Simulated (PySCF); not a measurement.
From one molecule to another.

First species: C6H7P.
InChI=1S/C6H7P/c1-6-4-2-3-5-7-6/h2-5H,1H3

Second species: C4H6O3SSi.
Geometry (GFN2-xTB, Å), atoms numbered from 1 in this order:
```xyz
15
C4H6O3SSi angstrom
O     -2.333   -1.629   -0.139
S     -1.983   -0.267   -0.385
O     -2.477    0.384   -1.563
O     -2.498    0.622    0.876
C     -0.267   -0.091   -0.199
C      0.481    0.702   -0.964
C      1.903    0.699   -0.638
C      2.271   -0.100    0.374
Si     0.758   -1.014    1.076
H     -3.057    1.324    0.542
H      0.087    1.302   -1.771
H      2.581    1.320   -1.205
H      3.297   -0.172    0.692
H      0.803   -2.453    0.840
H      0.427   -0.618    2.443
```

Levels: CAM-B3LYP/def2-SVPD for dipole moment, HOMO energy, LUMO energy, HOMO–LUMO gap, static isotropic polarisability and electronic spatial extent ⟨r²⟩ about the centre of nuclear charge; TDDFT CAM-B3LYP/def2-SVPD for lowest singlet excitation; TDA CAM-B3LYP/def2-SVPD for lowest triplet excitation (Tamm–Dancoff); GFN2-xTB for rotational constant A and rotational constant C. Geometries: GFN2-xTB. Each species is one conformer at its optimised geometry, gas phase, non-relativistic unless stated; the electronic structure was computed with PySCF and density fitting.

Dipoles, sizes and rotational constants follow the conformer. The torsions of the flexible species, by atom-mapped SMILES:
- `[O:1]=[S:2](=[O:3])([OH:4])[C:5]1=[CH:6][CH:7]=[CH:8][SiH2:9]1`: O1–S2–C5–C6 143°, H–O4–S2–O1 -125°

Values for the first species:

```
Dipole moment                                                     : 1.52 D
HOMO energy                                                       : -8.06 eV
LUMO energy                                                       : -0.31 eV
HOMO–LUMO gap                                                     : 7.75 eV
Lowest singlet excitation                                         : 4.78 eV
Lowest triplet excitation (Tamm–Dancoff)                          : 3.19 eV
Static isotropic polarisability                                   : 92.7 au
Electronic spatial extent ⟨r²⟩ about the centre of nuclear charge : 842 bohr²
Rotational constant A                                             : 3.643 GHz
Rotational constant C                                             : 1.437 GHz
```

Problem. Estimate the same properties for the second species, and the change in each.

Solution. 
```csv
property,first,second,second less first
dipole moment,1.52 D,4.74 D,+3.22 D
HOMO energy,-8.06 eV,-8.89 eV,-0.83 eV
LUMO energy,-0.31 eV,-1.41 eV,-1.10 eV
HOMO–LUMO gap,7.75 eV,7.48 eV,-0.27 eV
lowest singlet excitation,4.78 eV,4.39 eV,-0.39 eV
lowest triplet excitation (Tamm–Dancoff),3.19 eV,2.64 eV,-0.55 eV
static isotropic polarisability,92.7 au,97.7 au,+5.0 au
electronic spatial extent ⟨r²⟩ about the centre of nuclear charge,842 bohr²,1535 bohr²,+693 bohr²
rotational constant A,3.643 GHz,2.429 GHz,-1.214 GHz
rotational constant C,1.437 GHz,0.764 GHz,-0.673 GHz
```

On the first: S1 lies 2.97 eV below the HOMO–LUMO gap; its leading configuration is HOMO→LUMO+1, weight 0.40, beside HOMO−1→LUMO, weight 0.36.

On the second: The dipole equals about 15.8 × 10⁻³⁰ C·m (1 D = 3.33564 × 10⁻³⁰ C·m). No computed singlet falls in the visible range (750 to 380 nm, 1.65 to 3.26 eV); S1 lies 1.13 eV above its blue end.

Time and hardware: of two timed runs behind this (TDDFT CAM-B3LYP/def2-SVPD; inputs of 14 to 15 atoms), the shorter took 74 s of wall time and the longer 2.8 min, on one thread of Arm Neoverse N1 or Intel Xeon at 2.5 GHz. The hosts were shared, so the times are rough.
